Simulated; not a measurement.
The numbers below are computed, except where a source is named.
All-electron atom: Fl in [Rn] 5f14 6d9.5 7s2 7p2 6f0.5 (fractional occupations, a model configuration). Code: a radial shooting solver on a logarithmic mesh with Libxc functionals. Model: Dirac Kohn-Sham, LDA (Slater exchange, Perdew-Wang correlation), spin-unpolarised, spherical densities, finite nucleus; open shells fill j = l - 1/2 first; Fermi nuclear charge, rms radius 6.1 fm (estimated from 0.836 A^(1/3) + 0.57 fm).

Normalised radial functions P(r) = r R(r) (large component), r in bohr:

r	5f7/2	6p3/2	6d5/2
0.003638	0.0000	0.0313	0.0006
0.005342	0.0001	0.0567	0.0018
0.007842	0.0002	0.0977	0.0050
0.01151	0.0009	0.1554	0.0132
0.0169	0.0036	0.2172	0.0326
0.02482	0.0134	0.2408	0.0734
0.03644	0.0447	0.1522	0.1428
0.05349	0.1316	-0.0862	0.2196
0.07853	0.3241	-0.3137	0.2170
0.1153	0.6168	-0.1642	0.0211
0.1693	0.7856	0.3346	-0.2707
0.2505	0.3846	0.2879	-0.2129
0.3678	-0.6013	-0.4803	0.2896
0.54	-1.3242	-0.3830	0.4025
0.7928	-1.1252	0.7346	-0.2749
1.164	-0.5042	1.0961	-0.8692
1.709	-0.1192	0.5520	-0.7896
2.509	-0.0133	0.1199	-0.3975
3.683	-0.0005	0.0100	-0.1175
5.407	0.0000	0.0002	-0.0177
7.939	0.0000	0.0000	-0.0010
11.66	0.0000	0.0000	0.0000
17.11	0.0000	0.0000	0.0000
25.12	0.0000	0.0000	0.0000
36.88	0.0000	0.0000	0.0000
54.15	0.0000	0.0000	0.0000
79.5	0.0000	0.0000	0.0000

5f7/2: eigenvalue -96.399 eV, 1 radial node at r = 0.295 bohr, <r> = 0.683 bohr, 90 % of the charge inside 1.02 bohr. 6p3/2: eigenvalue -69.660 eV, 4 radial nodes at r = 0.0475, 0.132, 0.292, 0.622 bohr, <r> = 1.16 bohr, 90 % of the charge inside 1.66 bohr. 6d5/2: eigenvalue -17.717 eV, 3 radial nodes at r = 0.118, 0.299, 0.697 bohr, <r> = 1.59 bohr, 90 % of the charge inside 2.38 bohr.

The run behind this needed 0.29 s of wall time on one thread (processor not recorded).
